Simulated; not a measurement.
Harmonic frequencies (cm⁻¹) at PBE0-D4/def2-TZVP from the program: 44, 101, 138, 274, 348, 446, 586, 652, 3994.

Each molecule was computed in one conformer, which needn't be the lowest.

**Question.** Which molecule is it?
A. `[OH][Y]([Cl])[Cl]`
B. `[OH][Y]([F])[Cl]`
C. `[OH][Y]([F])[F]`
D. `[CH3][Y]([Cl])[Cl]`

**Answer.** B.

Wall-clock times of runs on species here: PBE0-D4/def2-TZVP vibrational analysis (4 runs), 32 s to 2.2 min each. They ran on 2 to 4 threads (processor not recorded). Development build of the program.
